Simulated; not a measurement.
Consider the substitution at a C–C bond: `CCCSC` + `N[CH2][SnH3]` → `CN[CH2][SnH3]` + `CCSC`.

Calculated with an electronic-structure code (gas phase, PBE0-D4/def2-TZVP geometries, no zero-point term in ΔE). CCSD(T)/CBS adds triple-zeta CCSD(T) − MP2 to the extrapolated MP2 energy (def2 sets, frozen cores). DFT in def2-TZVPP. B3LYP here is the variant with VWN-RPA as its local correlation; programs differ in this. Elements past krypton have def2 core potentials. For Sn outer-core shells are correlated without core-valence functions, which leaves a few kJ/mol of doubt a bond. Each species was taken in one conformer, which may not be the lowest.

| level | ΔE (kcal/mol) | difference from CCSD(T)/CBS |
| --- | --- | --- |
| r2SCAN-D4 | 5.6 | -0.4 |
| PBE0-D4 | 5.8 | -0.2 |
| B3LYP-D4 | 5.2 | -0.8 |
| ωB97X-V | 5.5 | -0.5 |
| B2PLYP | 5.2 | -0.8 |
| PBE | 5.1 | -0.9 |
| PBE0 | 5.5 | -0.5 |
| B3LYP | 4.7 | -1.3 |
| CCSD/def2-TZVPP | 5.7 | -0.3 |
| HF/CBS(def2) | 4.5 | -1.5 |
| CCSD(T)/CBS | 6.0 | 0 |

Largest T1 diagnostic among the species: 0.012.

In def2-TZVPP, CCSD(T) changes the Hartree–Fock value by +1.2 kcal/mol (the triples alone add +0.0 kcal/mol) and MP2 changes it by +1.5 kcal/mol.

CCSD(T)/CBS has its own doubt, a few kJ/mol and more with outer-core shells, so smaller differences from it don't rank the levels.

Wall-clock times of runs on species here (10 to 15 atoms): PBE0-D4/def2-TZVPP single point (4 runs), 2.7 to 6 s each; r2SCAN-D4/def2-TZVPP single point (4 runs), 3 to 6 s each; PBE0-D4/def2-TZVP relaxation (4 runs), 16 to 34 s each; CCSD(T)/def2-TZVPP single point (4 runs), 49 s to 5.4 min each. They ran on 2 to 4 threads of various Arm Neoverse and Intel Xeon processors. The hosts were shared, and the program was a development build.
